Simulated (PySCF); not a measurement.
## Electron correlation in Ra²⁺ (radium, charge +2)

[Rn], closed-shell 1S. All numbers are calculated (PySCF 2.14, the spin-free X2C one-electron Hamiltonian (Gaussian nucleus), in ANO-RCC-VTZP). Frozen: [Xe] 4f14 5d10; 8 electrons correlated.

```json
{"level": "CCSD", "correlation energy (mhartree)": "-148.74"}
{"level": "(T)", "correlation energy (mhartree)": "-3.44"}
{"level": "CCSD(T)", "correlation energy (mhartree)": "-152.18"}
```

Diagnostics: T1 = 0.0028, D1 = 0.0041, largest double amplitude 0.025.

Task: Is a single reference adequate?

Result: Yes, within this model without spin-orbit coupling: T1 lies below 0.03 and no double amplitude reaches 0.07.
